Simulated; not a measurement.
Results of a calculation; reference values are marked as such.
All-electron atom: Bk28+ in [Xe] 4f14 5d1. Code: a radial shooting solver on a logarithmic mesh with Libxc functionals. Model: scalar-relativistic Kohn-Sham, BLYP, spin-polarised, spherical densities, finite nucleus; open shells are filled with parallel spins first (spin-orbit coupling, left out, can overturn this in heavy ions); Fermi nuclear charge, rms radius 5.82 fm (estimated from 0.836 A^(1/3) + 0.57 fm).

Unscreened Slater integrals over Kohn-Sham orbitals (cm^-1). They are taken over the spin-up orbitals.

integral    value
F0(5d,5d)  289940
F2(5d,5d)  153930
F4(5d,5d)  106720
F0(5d,5p)  301010
F2(5d,5p)  159510
G1(5d,5p)  201030
G3(5d,5p)  128410
F0(5d,5s)  312290
G2(5d,5s)  146040
F0(5d,4f)  360800
F2(5d,4f)  110240
F4(5d,4f)   56222
G1(5d,4f)   31692
G3(5d,4f)   34242
G5(5d,4f)   29058
F0(5p,5p)  314120
F2(5p,5p)  169360
F0(5p,5s)  327640
G1(5p,5s)  216810
F0(5p,4f)  383640
F2(5p,4f)  126120
G2(5p,4f)   38118
G4(5p,4f)   35887
F0(5s,5s)  344180
F0(5s,4f)  412610
G3(5s,4f)   47942
F0(4f,4f)  632670
F2(4f,4f)  330350
F4(4f,4f)  214330
F6(4f,4f)  156400

Derived for the open shells (J is the average intra-shell exchange parameter used in DFT+U). 5d: Racah B = F2/49 - 5 F4/441 = 1931 cm^-1, C = 35 F4/441 = 8470 cm^-1, C/B = 4.39, F4/F2 = 0.693, J = (F2 + F4)/14 = 18620 cm^-1.

The calculation behind this needed 0.28 s on one thread (processor not recorded).
